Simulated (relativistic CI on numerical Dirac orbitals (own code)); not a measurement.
**Calculated levels, Cm94+**

Computed by Dirac-Coulomb-Breit CI, orbitals from a KLI potential per configuration, a model potential for QED, unscaled Slater integrals (own radial code, finite nucleus).

Configurations in the expansion: 1s2, 1s 2s, 1s 2p, 1s 3s, 1s 3p, 1s 3d, 1s 4s, 1s 4p, 1s 4d, 1s 4f, 1s 5s, 1s 5p, 1s 5d, 1s 5f, 1s 5g, 1s 6s, 1s 6p, 1s 6d, 2s2. Levels of other configurations are missing.

| No. | Configuration | Term | J | E (Ry) | % | Next component (%) | Lifetime (s) |
| --- | --- | --- | --- | --- | --- | --- | --- |
| 1 | 1s2 | 1S | 0 | 0.0 | 100 |  |  |
| 2 | 1s 2s | 3S | 1 | 7794.5 | 100 |  | 5.13e-15 |
| 3 | 1s 2p | 3P° | 1 | 7805.3 | 67 | 33 1P° | 2.77e-17 |
| 4 | 1s 2p | 3P° | 0 | 7815.2 | 100 |  |  |
| 5 | 1s 2s | 1S | 0 | 7815.8 | 100 |  |  |
| 6 | 1s 2p | 3P° | 2 | 8201.9 | 100 |  | 2.27e-15 |
| 7 | 1s 2p | 1P° | 1 | 8206.9 | 67 | 33 3P° | 1.69e-17 |
| 8 | 1s 3s | 3S | 1 | 9365.1 | 100 |  | 7.35e-16 |
| 9 | 1s 3p | 3P° | 1 | 9367.8 | 67 | 33 1P° | 9.40e-17 |
| 10 | 1s 3p | 3P° | 0 | 9370.3 | 100 |  | 3.65e-16 |
| 11 | 1s 3s | 1S | 0 | 9370.7 | 100 |  | 8.02e-16 |
| 12 | 1s 3p | 3P° | 2 | 9486.1 | 100 |  | 7.02e-16 |
| 13 | 1s 3d | 3D | 2 | 9486.7 | 60 | 40 1D | 1.52e-16 |
| 14 | 1s 3d | 3D | 1 | 9487.4 | 100 |  | 1.60e-16 |
| 15 | 1s 3p | 1P° | 1 | 9487.7 | 67 | 33 3P° | 5.38e-17 |
| 16 | 1s 3d | 3D | 3 | 9516.0 | 100 |  | 1.91e-16 |
| 17 | 1s 3d | 1D | 2 | 9516.5 | 60 | 40 3D | 1.80e-16 |
| 18 | 1s 4s | 3S | 1 | 9895.4 | 100 |  | 1.16e-15 |
| 19 | 1s 4p | 3P° | 1 | 9896.4 | 67 | 33 1P° | 2.23e-16 |
| 20 | 1s 4p | 3P° | 0 | 9897.4 | 100 |  | 6.43e-16 |
| 21 | 1s 4s | 1S | 0 | 9897.6 | 100 |  | 1.23e-15 |
| 22 | 1s 4p | 3P° | 2 | 9945.6 | 100 |  | 1.13e-15 |
| 23 | 1s 4d | 3D | 2 | 9945.9 | 60 | 40 1D | 3.42e-16 |
| 24 | 1s 4d | 3D | 1 | 9946.2 | 100 |  | 3.62e-16 |
| 25 | 1s 4p | 1P° | 1 | 9946.3 | 67 | 33 3P° | 1.24e-16 |
| 26 | 1s 4f | 3F° | 3 | 9958.4 | 57 | 43 1F° | 8.10e-16 |
| 27 | 1s 4d | 3D | 3 | 9958.4 | 100 |  | 4.40e-16 |
| 28 | 1s 4f | 3F° | 2 | 9958.5 | 100 |  | 8.11e-16 |
| 29 | 1s 4d | 1D | 2 | 9958.6 | 60 | 40 3D | 4.07e-16 |
| 30 | 1s 4f | 3F° | 4 | 9964.3 | 100 |  | 8.60e-16 |
| 31 | 1s 4f | 1F° | 3 | 9964.4 | 57 | 43 3F° | 8.61e-16 |
| 32 | 1s 5s | 3S | 1 | 10133.2 | 100 |  | 1.93e-15 |
| 33 | 1s 5p | 3P° | 1 | 10133.7 | 67 | 33 1P° | 4.35e-16 |
| 34 | 1s 5p | 3P° | 0 | 10134.2 | 100 |  | 1.12e-15 |
| 35 | 1s 5s | 1S | 0 | 10134.3 | 100 |  | 2.01e-15 |
| 36 | 1s 5p | 3P° | 2 | 10158.6 | 100 |  | 1.87e-15 |
| 37 | 1s 5d | 3D | 2 | 10158.7 | 60 | 40 1D | 6.49e-16 |
| 38 | 1s 5d | 3D | 1 | 10158.9 | 100 |  | 6.89e-16 |
| 39 | 1s 5p | 1P° | 1 | 10158.9 | 67 | 33 3P° | 2.40e-16 |
| 40 | 1s 5d | 3D | 3 | 10165.1 | 100 |  | 8.43e-16 |
| 41 | 1s 5f | 3F° | 3 | 10165.1 | 57 | 43 1F° | 1.54e-15 |
| 42 | 1s 5f | 3F° | 2 | 10165.2 | 100 |  | 1.54e-15 |
| 43 | 1s 5d | 1D | 2 | 10165.2 | 60 | 40 3D | 7.73e-16 |
| 44 | 1s 5g | 3G | 4 | 10168.2 | 55 | 45 1G | 2.75e-15 |
| 45 | 1s 5f | 3F° | 4 | 10168.2 | 100 |  | 1.64e-15 |
| 46 | 1s 5g | 3G | 3 | 10168.2 | 100 |  | 2.75e-15 |
| 47 | 1s 5f | 1F° | 3 | 10168.2 | 57 | 43 3F° | 1.64e-15 |
| 48 | 1s 5g | 3G | 5 | 10169.9 | 100 |  | 2.82e-15 |
| 49 | 1s 5g | 1G | 4 | 10170.0 | 55 | 45 3G | 2.82e-15 |
| 50 | 1s 6s | 3S | 1 | 10259.4 | 100 |  | 3.07e-15 |
| 51 | 1s 6p | 3P° | 1 | 10259.7 | 67 | 33 1P° | 7.53e-16 |
| 52 | 1s 6p | 3P° | 0 | 10260.0 | 100 |  | 1.81e-15 |
| 53 | 1s 6s | 1S | 0 | 10260.0 | 100 |  | 3.16e-15 |
| 54 | 1s 6p | 3P° | 2 | 10273.9 | 100 |  | 2.96e-15 |
| 55 | 1s 6d | 3D | 2 | 10274.0 | 60 | 40 1D | 1.11e-15 |
| 56 | 1s 6d | 3D | 1 | 10274.1 | 100 |  | 1.18e-15 |
| 57 | 1s 6p | 1P° | 1 | 10274.1 | 67 | 33 3P° | 4.13e-16 |
| 58 | 1s 6d | 3D | 3 | 10277.7 | 100 |  | 1.44e-15 |
| 59 | 1s 6d | 1D | 2 | 10277.7 | 60 | 40 3D | 1.32e-15 |

Energies count from the lowest computed level; ° marks odd parity; lifetimes are radiative, by E1, M1, E2, M2 decay to levels of this space only; some are left blank where a channel outside the calculation adds to the decay or the decay crosses a small, uncertain gap.

The mean weight of the leading LS term, summed over parents, in these 59 levels is 85 %, and that of the leading jj configuration (from the same eigenvectors) 100 %, so jj coupling describes them better and the LS labels are nominal.

At this charge energies of transitions that change n are usually good to better than 1 %, and those within a shell (Δn = 0) to a few per cent.

LS names give the leading component of a level, which can be under half, so a name can repeat, a term be missing and a line seem to break the LS rules.

Time and hardware: a run of the calculation behind this needed 1.4 s of wall time on one thread (processor not recorded).
